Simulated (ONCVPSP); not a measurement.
**Cm: variants of one ONCV potential**

Base potential:

Cm, optimised norm-conserving Vanderbilt (ONCV), made with ONCVPSP 4.0.1 (PBE, scalar-relativistic). Core [Xe] 4f14 5d10, reference 5f7 6s2 6p6 6d1 7s1.5 (charge +0.5). Waves: 6s+7s: rc 2.60 bohr, ncon 3, nbas 7, qcut 3.6 1/bohr, 2 projectors; 6p: rc 2.45 bohr, ncon 3, nbas 7, qcut 5.8 1/bohr, 2 projectors, debl 1.1 Ha; 6d: rc 4.00 bohr, ncon 5, nbas 10, qcut 3.7 1/bohr, 2 projectors, debl 2 Ha; 5f: rc 1.15 bohr, ncon 5, nbas 10, qcut 8.4 1/bohr, 2 projectors, debl 2.3 Ha. Local part: polynomial inside 0.95 bohr (lpopt 5, dvloc0 1 Ha). Core correction: Teter function, fcfact 1.75, rcfact 1.3.

All-electron outer shells of the reference configuration (PBE, scalar-relativistic, ld1.x):

```
shell  level (eV)  outermost node (bohr)  outermost maximum (bohr)
   5d     -124.10                   0.40                      0.73
   6s      -59.12                   0.72                      1.23
   6p      -29.02                   0.82                      1.49
   5f       -9.86                   0.40                      0.91
   7s       -7.12                   1.60                      3.19
   6d       -4.79                   0.98                      2.22
```

Cutoffs, loose and tight: the cutoffs (Ha) at which the residual kinetic energy of the hardest occupied pseudo-wave falls to 1 and 0.1 mHa per electron. They do not see the model core or the augmentation charge, which bear on the density cutoff. Test errors are all-electron minus pseudo excitation energies from the reference, over the configurations 5f7 6s2 6p6 6d1 7s2; 5f7 6s2 6p6 6d1 7s1; 5f7 6s2 6p6 6d1 7s0; 5f7 6s2 6p6 6d0 7s2 7p1. A dash means not determined; rows that change the core or the reference have their own tests.

A true bound ghost makes a file unfit for plane-wave use even where its test errors are small: the radial tests pick states by their node count and pass the ghost by.

```tsv
change	outcome	cutoff, loose	cutoff, tight	bound ghosts	GHOST(+) flags above zero	largest test error (meV)
base	generated	304 Ha	335 Ha	s, p, d, f	f	-17
s: qcut 2.4; p: qcut 3.9; d: qcut 2.5; f: qcut 5.7	generated	322 Ha	348 Ha	s, p, d, f	f	+49
s: qcut 3.1; p: qcut 5; d: qcut 3.2; f: qcut 7.3	generated	317 Ha	344 Ha	s, p, d, f	f	-22
s: qcut 3.5; p: qcut 5.6; d: qcut 3.6; f: qcut 8.1	generated	309 Ha	338 Ha	s, p, d, f	f	-18
s: qcut 3.7; p: qcut 5.9; d: qcut 3.8; f: qcut 8.6	generated	301 Ha	333 Ha	s, p, d, f	f	-17
s: qcut 4.5; p: qcut 7.3; d: qcut 4.6; f: qcut 10.5	generated	136 Ha	302 Ha	s, p	d	-14
s: qcut 5.2; p: qcut 8.3; d: qcut 5.3; f: qcut 12.1	generated	67 Ha	112 Ha	s, p	d	-13
```

Q: What comes out with this change to the base: s: qcut 4.8; p: qcut 7.8; d: qcut 4.9; f: qcut 11.2?

A: outcome: generated; cutoff, loose: 66 Ha; cutoff, tight: 276 Ha; bound ghosts: s, p; GHOST(+) flags above zero: d; largest test error (meV): -13.

Q: What comes out with this change to the base: s: qcut 4.1; p: qcut 6.6; d: qcut 4.2; f: qcut 9.5?

A: outcome: generated; cutoff, loose: 279 Ha; cutoff, tight: 322 Ha; bound ghosts: s, p; GHOST(+) flags above zero: d, f; largest test error (meV): -15.

Q: What comes out with this change to the base: s: qcut 2.8; p: qcut 4.5; d: qcut 2.9; f: qcut 6.5?

A: outcome: generated; cutoff, loose: 321 Ha; cutoff, tight: 347 Ha; bound ghosts: s, p, d, f; GHOST(+) flags above zero: f; largest test error (meV): +29.

Run times: 9 timed runs behind this took 7.5 to 8 s of wall time each (median 7.6 s), on one thread (processor not recorded).
